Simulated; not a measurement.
Values are calculated unless marked as measured or tabulated.
Species: Pu II. Configuration: [Rn] 5f3 7s1 7p3 (not the ground configuration).

Code: a radial shooting solver on a logarithmic mesh with Libxc functionals. Model: scalar-relativistic Kohn-Sham, SCAN, spin-polarised, spherical densities, finite nucleus; open shells are filled with parallel spins first (spin-orbit coupling, left out, can overturn this in heavy ions); meta-GGA in the generalised Kohn-Sham scheme; Fermi nuclear charge, rms radius 5.8948 fm.

Energy parts (Ry):
total: -59104.7104
kinetic: 70051.9318
electron-nucleus: -149922.1250
Hartree: 21747.4037
exchange-correlation: -981.9209

Orbitals (lengths in bohr, moments of r in powers of bohr; <r^-3> diverges for s and p1/2; r(max) is where P^2 peaks; r(90%) holds 90 % of the orbital's charge):
orbital  occ.  eigenvalue (Ry)  r(90%)    r(max)  <r^-3>      <r>
1s up       1        -8991.415  0.0245  0.007815       -  0.01322
1s down     1        -8991.412  0.0245  0.007815       -  0.01322
2s up       1        -1699.654  0.0867   0.04670       -  0.05547
2s down     1        -1699.650  0.0867   0.04670       -  0.05547
2p up       3        -1402.262  0.0851   0.04015   52100  0.05199
2p down     3        -1402.258  0.0851   0.04015   52100  0.05199
3s up       1        -435.0013   0.210    0.1323       -   0.1431
3s down     1        -434.9748   0.210    0.1323       -   0.1431
3p up       3        -352.5423   0.221    0.1355   12750   0.1478
3p down     3        -352.5122   0.221    0.1355   12760   0.1478
3d up       5        -282.9471   0.208    0.1111    1386   0.1347
3d down     5        -282.9198   0.208    0.1111    1386   0.1347
4s up       1        -114.4679   0.442    0.2944       -   0.3091
4s down     1        -114.4445   0.442    0.2944       -   0.3092
4p up       3        -87.45002   0.481    0.3153    3394   0.3336
4p down     3        -87.42822   0.481    0.3154    3393   0.3336
4d up       5        -60.89139   0.511    0.3183   338.4   0.3460
4d down     5        -60.86396   0.511    0.3184   338.4   0.3460
4f up       7        -33.15283   0.526    0.2758   76.20   0.3405
4f down     7        -33.11094   0.526    0.2759   76.22   0.3404
5s up       1        -27.32541   0.900    0.6087       -   0.6392
5s down     1        -27.26143   0.900    0.6087       -   0.6392
5p up       3        -18.88532    1.02    0.6768   821.2   0.7181
5p down     3        -18.80121    1.02    0.6758   822.9   0.7180
5d up       5        -10.09668    1.21    0.7589   68.45   0.8345
5d down     5         -9.96725    1.21    0.7572   68.79   0.8345
5f up       3         -2.08193    1.85    0.9610   8.230    1.192
6s up       1         -5.44332    1.93     1.270       -    1.368
6s down     1         -5.38684    1.95     1.275       -    1.379
6p up       3         -3.28452    2.34     1.495   149.8    1.645
6p down     3         -3.21060    2.33     1.497   150.9    1.641
7s up       1         -1.17536    4.49     2.925       -    3.180
7p up       3         -0.71300    5.54     3.602   24.27    3.919

The highest occupied level is 7p up at -9.701 eV. Summed over all electrons, <r^2> = 106.7 bohr^2, which gives a Langevin (diamagnetic) susceptibility term of -84.5 x 10^-6 cm^3/mol.

Empty levels of this run are not shown, since the potential may be unsettled where no density lies.

Run time: the calculation behind this took 0.59 s of wall time on one thread (processor not recorded).
